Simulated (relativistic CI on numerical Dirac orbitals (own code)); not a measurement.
**What each ingredient does to the levels of Mt LXVIII**

Base calculation: Dirac-Coulomb-Breit CI, separate exchange-only KLI orbitals for each configuration, model QED (radiative potential, 1s self-energy scaled to tabulated hydrogen-like ionisation energies), unscaled Slater integrals.

CI space (outside the closed core [Ar] 3d10): 4s2.4p6.4d6, 4s2.4p6.4d5.4f, 4s2.4p5.4d7, 4s2.4p5.4d6.4f, 4s.4p6.4d7, 4s.4p6.4d6.4f, 4s2.4p6.4d5.5s, 4s2.4p6.4d4.4f.5s, 4s2.4p6.4d5.5d, 4s2.4p6.4d5.6s, 4s.4p6.4d6.5s, 4p6.4d8, 4p5.4d9, 4p5.4d8.4f, 4s2.4p6.4d4.5s2, 4s2.4p6.4d3.4f.5s2, 4s2.4p5.4d4.4f.5s2, 4s.4p6.4d4.4f.5s2. Double excitations out of closed p, d and f shells are left out; levels of such configurations are missing from the list, as are those of other unlisted configurations, and high levels can miss mixing partners.

Variants: (1) QED terms removed; (2) configuration mixing switched off. Shifts of the energy above 4s2.4p6.4d6 3F_4, in eV, for the lowest level and the first level of each name with at least 55 % of one term (blank where a level changes its place among those of its configuration and J or its character, or is not in the variant):

```
            Level     Base    Δ(1)    Δ(2)
 4s2.4p6.4d6 3F_4    0.000   0.000   0.000
 4s2.4p6.4d6 3P_0   21.501  -0.002  -1.163
 4s2.4p6.4d6 3G_5  135.838  -0.250  +0.244
 4s2.4p6.4d6 3H_6  135.855  -0.250  +0.457
 4s2.4p6.4d6 3P_1  153.153  -0.251  -0.518
 4s2.4p6.4d6 3F_3  153.921  -0.250  -0.413
 4s2.4p6.4d6 5D_2  264.104  -0.503  -0.450
 4s2.4p6.4d6 5D_0  266.078  -0.503  -0.857
 4s2.4p6.4d6 3H_5  271.089  -0.502  -0.045
 4s2.4p6.4d6 1I_6  273.370  -0.502  +0.148
 4s2.4p6.4d6 1S_0  317.498  -0.500  -1.571
4s2.4p5.4d7 3P°_0  448.971  +1.248  -2.993
```

At this charge energies of transitions that change n are usually good to better than 1 %, and those within a shell (Δn = 0) to a few per cent.

Ionisation energy from the two ground configurations alone: base 4833.57 eV. The NIST ASD value (theoretical) is 4830 eV.

LS names give the leading component of a level, which can be under half, so a name can repeat, a term be missing and a line seem to break the LS rules.

Timing: 3 timed runs behind this needed 10 to 12 s of wall time each, on one thread of Arm Neoverse V1. The hosts were shared with other jobs, which can slow a run.
